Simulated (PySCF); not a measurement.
All values below come from B3LYP-D3(BJ)/def2-TZVP // PBE-D3(BJ)/def2-SVP (PySCF). Gas-phase values, no solvent. One relaxed conformer stands for a flexible species; it need not be the lowest. B3LYP has the VWN-RPA correlation part, as in Gaussian. 

Reference species: [Zn(N(CH3)2)2] (neutral, multiplicity 1).

```json
{
  "HOMO": "-5.54 eV",
  "HOMO–LUMO gap": "4.99 eV",
  "charge on the central atom (meta-Löwdin)": "1.12 e",
  "coordination_number": "2"
}
```

Changed species: [Zn(SH)2] (2 of 2 N(CH3)2 replaced by SH; the reference has 0 of 2 N(CH3)2 replaced by SH).

Question: Give the shifts of the HOMO, HOMO–LUMO gap, charge on the central atom (meta-Löwdin) and coordination number.

Answer: the HOMO falls by 1.71 eV, to -7.25 eV; the HOMO–LUMO gap rises by 0.90 eV, to 5.89 eV; the charge on the central atom (meta-Löwdin) falls by 0.04 e, to 1.08 e; the coordination number hardly moves.
